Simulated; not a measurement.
```yaml
crystal:
  periodic: [false, false, false]
  atoms:
    - {symbol: Sm, position_ang: [-0.149000, 0.147147, 0.012807]}
    - {symbol: N, position_ang: [0.732468, -0.253818, 2.253101]}
    - {symbol: C, position_ang: [1.982026, -0.188268, 1.812880]}
    - {symbol: N, position_ang: [2.207145, 0.291713, 0.597072]}
    - {symbol: H, position_ang: [0.654132, -0.682600, 3.170644]}
    - {symbol: H, position_ang: [2.825814, -0.546382, 2.444732]}
    - {symbol: H, position_ang: [3.181659, 0.242320, 0.315805]}
    - {symbol: N, position_ang: [-2.456656, 0.873122, 0.251122]}
    - {symbol: C, position_ang: [-2.151648, 2.135087, -0.020064]}
    - {symbol: N, position_ang: [-0.883069, 2.448983, -0.246738]}
    - {symbol: H, position_ang: [-3.451147, 0.708136, 0.371236]}
    - {symbol: H, position_ang: [-2.945017, 2.915010, -0.058794]}
    - {symbol: H, position_ang: [-0.728282, 3.437485, -0.417315]}
    - {symbol: N, position_ang: [-0.290886, -2.207043, -0.584632]}
    - {symbol: C, position_ang: [0.195397, -1.973119, -1.796094]}
    - {symbol: N, position_ang: [0.251415, -0.721147, -2.231135]}
    - {symbol: H, position_ang: [-0.234453, -3.182031, -0.305842]}
    - {symbol: H, position_ang: [0.568154, -2.811102, -2.426980]}
    - {symbol: H, position_ang: [0.691947, -0.633512, -3.141816]}
basis:
  gaussian: {orbitals: def2-SVP}
magnetization: {spin_polarized: true, initial_magnetization: 5}
hamiltonian: {xc: {name: wB97}}
scf: {omitted_lower_state_checks: [starts]}
output: {forces: true}
```

```sh
$ dft run in.yaml --threads 4 --pin off --events-out ev --progress --plain --max-ram 6963MiB
```

Output, abridged:

```
Functional definition: wB97
basis functions trapped inside cores are left out: 1
2713 factors; their error is unknown
736 factors; integrals over basis functions are off by at most 1.5e-5 eV
mean field evaluation 1: about -30077.8996 eV, gradient 7.3e1 eV
mean field evaluation 2: about -29600.5907 eV, gradient 5.3e2 eV
mean field evaluation 4: about -30097.0452 eV, gradient 7.1e0 eV
mean field evaluation 8: about -30097.2677 eV, gradient 5.1e-1 eV
mean field evaluation 16: about -30097.2757 eV, gradient 3.4e-1 eV
mean field evaluation 32: about -30097.2805 eV, gradient 4.1e-5 eV
mean field -30097.28053245 eV, -1106.0546588979 hartree, gradient 2.2e-7 eV, S^2 8.767738; 0 other end points of the search recorded, 0 dependent functions left out
reference -30097.28050581 eV, -1106.0546579189 hartree; 54, 49 occupied and 194, 199 virtual orbitals, 2713 factors
Total energy: -30097.28050581 eV, -1106.0546579189 hartree
Atom 0 at    -0.149000     0.147147     0.012807 Å, force     0.007750    -0.013202     0.006982 eV/Å
Atom 1 at     0.732468    -0.253818     2.253101 Å, force     0.264449    -0.061317     0.041586 eV/Å
Atom 2 at     1.982026    -0.188268     1.812880 Å, force    -0.122998     0.102775    -0.085764 eV/Å
Atom 3 at     2.207145     0.291713     0.597072 Å, force     0.082674    -0.154411     0.211049 eV/Å
Atom 4 at     0.654132    -0.682600     3.170644 Å, force    -0.020028     0.052760    -0.050098 eV/Å
Atom 5 at     2.825814    -0.546382     2.444732 Å, force    -0.069364     0.019038    -0.051291 eV/Å
Atom 6 at     3.181659     0.242320     0.315805 Å, force    -0.052184     0.045831     0.016466 eV/Å
Atom 7 at    -2.456656     0.873122     0.251122 Å, force    -0.126494     0.195791    -0.084075 eV/Å
Atom 8 at    -2.151648     2.135087    -0.020064 Å, force     0.122585    -0.116044     0.009777 eV/Å
Atom 9 at    -0.883069     2.448983    -0.246738 Å, force    -0.204206     0.117698     0.057244 eV/Å
Atom 10 at    -3.451147     0.708136     0.371236 Å, force     0.063827     0.010569     0.018780 eV/Å
Atom 11 at    -2.945017     2.915010    -0.058794 Å, force     0.067268    -0.065374     0.003404 eV/Å
Atom 12 at    -0.728282     3.437485    -0.417315 Å, force    -0.010049    -0.054565    -0.008896 eV/Å
Atom 13 at    -0.290886    -2.207043    -0.584632 Å, force     0.149802    -0.076905    -0.203253 eV/Å
Atom 14 at     0.195397    -1.973119    -1.796094 Å, force    -0.100700     0.122742     0.091849 eV/Å
Atom 15 at     0.251415    -0.721147    -2.231135 Å, force     0.061740    -0.265609    -0.026101 eV/Å
Atom 16 at    -0.234453    -3.182031    -0.305842 Å, force    -0.044349     0.056138    -0.020468 eV/Å
Atom 17 at     0.568154    -2.811102    -2.426980 Å, force    -0.020054     0.069199     0.044800 eV/Å
Atom 18 at     0.691947    -0.633512    -3.141816 Å, force    -0.049669     0.014887     0.028009 eV/Å
Dipole moment:     0.158367    -0.154602    -0.015999 e Å
Checks for a lower state left out: starts
```

Hardware: 4 threads of Arm Neoverse V2 on a shared host. Wall time 6.8 min, peak host memory 2.5 GiB.

In the def2 sets Sm takes a core potential; there is no spin–orbit coupling. With an open 4f shell the SCF may have ended on a state above the lowest.
